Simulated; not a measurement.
Results of a calculation; reference values are marked as such.
Pr I, configuration [Kr] 4d10 4f3 5p6 6s2 7s2 (not the ground configuration).

Code: a radial shooting solver on a logarithmic mesh with Libxc functionals. Model: scalar-relativistic Kohn-Sham, exchange-only LDA, spin-unpolarised, spherical densities, finite nucleus; Fermi nuclear charge, rms radius 4.8919 fm.

Energy parts (eV):
total: -250919.33
kinetic: 266521.04
electron-nucleus: -608250.26
Hartree: 96320.59
exchange: -5510.71

Orbitals (lengths in bohr, moments of r in powers of bohr):
| orbital | occ. | eigenvalue (eV) | <1/r> | <r^4> |
|---|---|---|---|---|
| 1s | 2 | -41785.61 | 64.62 | 1.650e-06 |
| 2s | 2 | -6736.747 | 14.91 | 0.0002705 |
| 2p | 6 | -6033.020 | 14.10 | 0.0001983 |
| 3s | 2 | -1465.054 | 5.423 | 0.01092 |
| 3p | 6 | -1242.081 | 5.133 | 0.01139 |
| 3d | 10 | -928.0849 | 4.873 | 0.009369 |
| 4s | 2 | -303.4451 | 2.268 | 0.2797 |
| 4p | 6 | -230.5583 | 2.090 | 0.3678 |
| 4d | 10 | -126.2277 | 1.822 | 0.6138 |
| 5p | 6 | -34.4667 | 0.7826 | 14.97 |
| 4f | 3 | -16.3622 | 1.263 | 4.777 |
| 6s | 2 | -9.0153 | 0.3667 | 273.6 |
| 6p | 0 | -4.9245 | 0.2958 | 673.5 |
| 7s | 2 | -1.4655 | 0.1499 | 8694 |

The highest occupied level is 7s at -1.466 eV. The configuration is held as typed, so some empty levels lie below it. The electron density at the nucleus is 4.315e+05 e/bohr^3 (large components only).

Run time: the calculation behind this took 0.12 s of wall time on one thread (processor not recorded).
